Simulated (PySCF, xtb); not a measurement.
Al2(mu-NH2)2(Br)4 (Al2Br4H4N2), SMILES [Br][Al]([Br])[NH2].[NH2][Al]([Br])[Br] (of the two monomers; the molecule is their bridged dimer), neutral, multiplicity 1.

GFN2-xTB run with xtb at its own geometry gives an orbital gap of 6.30 eV and a dipole moment of 0.22 D.

Coordinates come from a B3LYP-D3(BJ)/def2-SVP optimisation. The isomer is the one that the SMILES or the coordinates give; other isomers of the formula were not compared. The values are those of a single conformer.

Question: What does PBE/def2-SVP (PySCF) give? (Estimate from the structure and the level; the computed values follow.)

Answer: gap 5.88 eV (levels -6.98 and -1.09 eV), dipole 0.00 D.
